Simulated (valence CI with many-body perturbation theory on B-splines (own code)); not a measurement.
**E1 transitions of Cm⁸⁹⁺**

Computed by configuration interaction combined with many-body perturbation theory (CI+MBPT): five valence electrons over a frozen Dirac-Fock core [He], a basis of 11 s, 11 p, 10 d, 8 f, 5 g, 2 h functions for each j, with the one-electron correlation potential Σ1, the two-electron term Σ2, the three-electron term Σ3, Breit, model QED; selected CI, second order for the rest, scaled by the run's own slope (own B-spline code, finite nucleus).

No measured spectrum was set against this ion. As an estimate, large intervals hold to a few tenths of a per cent, small ones and those within an open d or f shell to about a per cent. Among the levels kept, up to 7600 cm⁻¹ of a level comes from second order outside the variational space, and about a tenth of that is noise between levels of different J, which matters for small intervals.

Lines 101 to 150 of 600 in falling wavelength, among levels below 26693 eV, chosen from the strongest by gf and those to the six lowest levels. Wavelengths and rates use the calculated energies. Electric multipoles are in the length gauge, E1 and E2 with the static RPA response of the core. Weak lines are less certain than strong ones. Lines between different terms over intervals too small for the method are left out, as are lines whose strength nearly cancels. The highest levels of a list are the least certain.

Levels are named by their leading jj configuration (3d3/2^4 stands for four electrons in 3d with j = 3/2), which in mixed levels can hold well under half, so a name can repeat and another be missing. Letters in brackets count levels of one name in rising energy.

```tsv
λ vac (nm)	Upper	Lower	A (s⁻¹)	log gf	Branch %
0.7852	(2s^2 2p3/2^2 3d3/2) J=3/2 [a]	(2s^2 2p3/2^2 3p1/2) J=3/2	1.19e+13	-0.36	0.3
0.7851	(2s 2p1/2^2 2p3/2 3d3/2) J=3/2 [a]	(2s 2p1/2^2 2p3/2 3p1/2) J=3/2 [a]	1.23e+13	-0.34	1.2
0.7851	(2s^2 2p3/2^2 3d3/2) J=3/2 [a]	(2s^2 2p3/2^2 3p1/2) J=5/2	2.95e+12	-0.96	0.1
0.7850	(2s^2 2p3/2^2 3d3/2) J=5/2	(2s^2 2p3/2^2 3p1/2) J=3/2	7.09e+12	-0.41	0.1
0.7850	(2s^2 2p3/2^2 3d3/2) J=5/2	(2s^2 2p3/2^2 3p1/2) J=5/2	8.10e+12	-0.35	0.2
0.7847	(2s^2 2p1/2 2p3/2 3d5/2) J=7/2 [a]	(2s 2p1/2^2 2p3/2 3s) J=5/2	6.05e+12	-0.35	25.5
0.7844	(2s^2 2p1/2^2 6p1/2) J=1/2	(2s^2 2p1/2^2 5s) J=1/2	1.94e+13	-0.45	9.9
0.7843	(2s^2 2p1/2 2p3/2 3p3/2) J=1/2 [a]	(2s^2 2p1/2 2p3/2 3s) J=3/2 [b]	5.08e+12	-1.03	15.0
0.7843	(2s 2p1/2 2p3/2^2 3p3/2) J=5/2 [c]	(2s 2p1/2 2p3/2^2 3s) J=5/2 [c]	1.45e+12	-1.09	0.1
0.7842	(2s^2 2p3/2^2 3d3/2) J=3/2 [b]	(2s^2 2p3/2^2 3p1/2) J=1/2	1.49e+13	-0.26	0.3
0.7840	(2s 2p1/2^2 2p3/2 3p3/2) J=3/2 [a]	(2s 2p1/2^2 2p3/2 3s) J=3/2 [a]	1.26e+13	-0.33	0.9
0.7839	(2s 2p1/2^2 2p3/2 3d3/2) J=3/2 [a]	(2s 2p1/2^2 2p3/2 3p1/2) J=5/2	3.22e+12	-0.93	0.3
0.7838	(2s^2 2p1/2 2p3/2 3d5/2) J=5/2 [b]	(2s 2p1/2^2 2p3/2 3s) J=3/2 [a]	2.18e+12	-0.92	0.0
0.7838	(2s 2p1/2 2p3/2^2 3d3/2) J=5/2	(2s 2p1/2 2p3/2^2 3p1/2) J=5/2 [a]	7.93e+12	-0.36	0.6
0.7835	(2s 2p1/2^2 2p3/2 3d3/2) J=7/2	(2s 2p1/2^2 2p3/2 3p1/2) J=5/2	1.53e+13	0.05	6.8
0.7835	(2s 2p1/2 2p3/2^2 3p3/2) J=7/2 [c]	(2s 2p1/2 2p3/2^2 3s) J=5/2 [c]	2.12e+13	0.19	2.0
0.7834	(2s^2 2p1/2 2p3/2 3d3/2) J=5/2 [a]	(2s^2 2p1/2 2p3/2 3p1/2) J=3/2 [a]	1.19e+13	-0.18	2.1
0.7827	(2s^2 2p1/2 2p3/2 3d3/2) J=3/2 [a]	(2s^2 2p1/2 2p3/2 3p1/2) J=3/2 [a]	5.81e+12	-0.67	0.3
0.7826	(2s 2p1/2 2p3/2^2 3p3/2) J=5/2 [c]	(2s 2p1/2 2p3/2^2 3s) J=3/2 [d]	1.76e+13	-0.01	1.5
0.7820	(2s^2 2p1/2 2p3/2 3p3/2) J=3/2 [a]	(2s^2 2p1/2 2p3/2 3s) J=3/2 [b]	1.19e+13	-0.36	33.6
0.7818	(2s^2 2p3/2^2 3d3/2) J=1/2	(2s^2 2p3/2^2 3p1/2) J=3/2	1.53e+13	-0.55	0.3
0.7817	(2s^2 2p3/2^2 3p3/2) J=5/2	(2s^2 2p3/2^2 3s) J=3/2	1.05e+13	-0.24	22.4
0.7810	(2s^2 2p3/2^2 3p3/2) J=1/2	(2s^2 2p3/2^2 3s) J=3/2	2.22e+13	-0.39	46.6
0.7809	(2s 2p1/2 2p3/2^2 3d3/2) J=7/2	(2s 2p1/2 2p3/2^2 3p1/2) J=5/2 [a]	1.39e+13	0.01	0.7
0.7808	(2s^2 2p3/2^2 3d5/2) J=5/2 [b]	(2s 2p1/2 2p3/2^2 3s) J=3/2 [d]	1.41e+12	-1.11	0.1
0.7804	(2s^2 2p1/2 2p3/2 3d3/2) J=7/2	(2s^2 2p1/2 2p3/2 3p1/2) J=5/2	1.55e+13	0.05	7.6
0.7803	(2s 2p1/2 2p3/2^2 3d3/2) J=9/2	(2s 2p1/2 2p3/2^2 3p1/2) J=7/2	1.55e+13	0.15	16.7
0.7802	(2s^2 2p1/2 2p3/2 3d3/2) J=3/2 [a]	(2s^2 2p1/2 2p3/2 3p1/2) J=1/2	8.59e+12	-0.50	0.5
0.7802	(2s 2p1/2^2 2p3/2 3d3/2) J=1/2 [a]	(2s 2p1/2^2 2p3/2 3p1/2) J=3/2 [a]	1.59e+13	-0.54	3.2
0.7800	(2s 2p1/2^2 2p3/2 3p3/2) J=5/2 [b]	(2s 2p1/2^2 2p3/2 3s) J=3/2 [b]	2.00e+13	0.04	2.5
0.7794	(2s 2p1/2 2p3/2^2 3d3/2) J=3/2	(2s 2p1/2 2p3/2^2 3p1/2) J=3/2 [a]	1.24e+13	-0.34	1.6
0.7792	(2s 2p1/2 2p3/2^2 3p3/2) J=1/2 [b]	(2s 2p1/2 2p3/2^2 3s) J=3/2 [c]	1.24e+13	-0.65	3.4
0.7785	(2s 2p1/2 2p3/2^2 3d3/2) J=1/2	(2s 2p1/2 2p3/2^2 3p1/2) J=3/2 [a]	1.59e+13	-0.54	1.3
0.7781	(2s 2p1/2 2p3/2^2 3p3/2) J=1/2 [b]	(2s 2p1/2 2p3/2^2 3s) J=1/2 [b]	8.02e+12	-0.84	2.2
0.7778	(2s 2p1/2 2p3/2^2 3d3/2) J=5/2	(2s 2p1/2 2p3/2^2 3p1/2) J=3/2 [a]	6.90e+12	-0.43	0.5
0.7778	(2s 2p1/2^2 2p3/2 3d3/2) J=1/2 [b]	(2s 2p1/2^2 2p3/2 3p1/2) J=1/2	1.39e+13	-0.60	1.3
0.7776	(2s^2 2p1/2 2p3/2 3p3/2) J=1/2 [a]	(2s^2 2p1/2 2p3/2 3s) J=1/2	1.42e+13	-0.59	42.0
0.7772	(2s 2p1/2 2p3/2^2 3p3/2) J=5/2 [c]	(2s 2p1/2 2p3/2^2 3s) J=3/2 [b]	2.14e+12	-0.93	0.2
0.7765	(2s^2 2p1/2 2p3/2 3p3/2) J=3/2 [a]	(2s^2 2p1/2 2p3/2 3s) J=5/2	2.63e+12	-1.02	7.4
0.7765	(2s^2 2p3/2^2 3d5/2) J=5/2 [b]	(2s 2p1/2 2p3/2^2 3s) J=3/2 [c]	3.06e+12	-0.78	0.1
0.7755	(2s^2 2p3/2^2 3d5/2) J=5/2 [b]	(2s 2p1/2 2p3/2^2 3s) J=3/2 [b]	6.73e+12	-0.44	0.3
0.7754	(2s^2 2p1/2 2p3/2 3p3/2) J=3/2 [a]	(2s^2 2p1/2 2p3/2 3s) J=1/2	5.46e+12	-0.71	15.4
0.7754	(2s 2p1/2 2p3/2^2 3p3/2) J=3/2 [b]	(2s 2p1/2 2p3/2^2 3s) J=5/2 [b]	1.17e+13	-0.38	1.0
0.7749	(2s^2 2p1/2 2p3/2 3p3/2) J=7/2	(2s^2 2p1/2 2p3/2 3s) J=5/2	2.27e+13	0.21	63.9
0.7748	(2s 2p1/2 2p3/2^2 3p3/2) J=9/2	(2s 2p1/2 2p3/2^2 3s) J=7/2	2.15e+13	0.29	30.1
0.7745	(2s^2 2p1/2 2p3/2 3d3/2) J=1/2 [a]	(2s^2 2p1/2 2p3/2 3p1/2) J=1/2	1.41e+13	-0.60	1.4
0.7742	(2s^2 2p3/2^2 3p3/2) J=7/2	(2s^2 2p3/2^2 3s) J=5/2	2.30e+13	0.22	50.1
0.7738	(2s^2 2p3/2^2 3p3/2) J=5/2	(2s^2 2p3/2^2 3s) J=5/2	1.21e+13	-0.18	25.9
0.7733	(2s 2p1/2 2p3/2^2 3p3/2) J=7/2 [a]	(2s 2p1/2 2p3/2^2 3s) J=5/2 [a]	2.26e+13	0.21	15.9
0.7730	(2s^2 2p1/2 2p3/2 3p3/2) J=5/2 [a]	(2s^2 2p1/2 2p3/2 3s) J=3/2 [a]	2.24e+13	0.08	70.0
```

Problem. How does gf follow from A for the line at 0.7834 nm?

Solution. gf = 1.4992 × (2J+1)_upper × A / σ², with σ = 12765589 cm⁻¹ and 2J+1 = 6: gf = 0.654.

Timing: the run behind this took 2.6 min (wall time) on one thread of Arm Neoverse V1. The host was shared with other jobs, which can slow a run.
